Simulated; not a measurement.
Polarisabilities and homonuclear dispersion coefficients (atomic units). All-electron calculation, scalar-relativistic Kohn-Sham, PBE, spin-unpolarised, spherical densities, finite nucleus; Fermi nuclear charge, rms radius of each element as measured or else 0.836 A^(1/3) + 0.57 fm. Program: a radial shooting solver on a logarithmic mesh with Libxc functionals. Response by self-consistent Sternheimer equations with the Hartree and adiabatic LDA kernel, the relativistic mass of each level held fixed and spin-orbit coupling left out. For heavy and open-shell atoms this level of theory can miss by tens of per cent. "Uncoupled" leaves out the induced potential. Quadrupole and octupole values are given only where no p, d or f shell is open.

| species | configuration | alpha1 (bohr^3) | alpha1, uncoupled | alpha2 (bohr^5) | alpha3 (bohr^7) | C6 | C8 | recommended alpha1 |
|---|---|---|---|---|---|---|---|---|
| Lr | [Rn] 5f14 7s2 7p1 | 181.0 | 179.7 | - | - | 2752 | - | 320 +/- 20 |
| Lr+ | [Rn] 5f14 7s2 | 48.05 | 82.74 | 679.5 | 7001 | 493.6 | 29140 | - |
| Lr2+ | [Rn] 5f14 7s1 | 23.72 | 38.31 | 304.4 | 1792 | 168.2 | 6676 | - |
| Lr3+ | [Rn] 5f14 | 5.967 | 13.08 | 11.59 | 88.33 | 40.86 | 444.4 | - |
| Lr4+ | [Rn] 5f13 | 4.727 | 9.748 | - | - | 30.60 | - | - |
| Lr5+ | [Rn] 5f12 | 3.914 | 7.710 | - | - | 23.81 | - | - |
| Lr6+ | [Rn] 5f11 | 3.331 | 6.332 | - | - | 19.01 | - | - |

Recommended values: Schwerdtfeger and Nagle, table of static dipole polarisabilities (2023 update), measured or computed.

Beside tabulated values, note that spin-unpolarised runs miss the spin-polarisation part of the exchange energy of open shells.

Cost: 7 timed runs behind this took 1.1 to 5.4 s of wall time each (median 1.2 s), on one thread (processor not recorded).
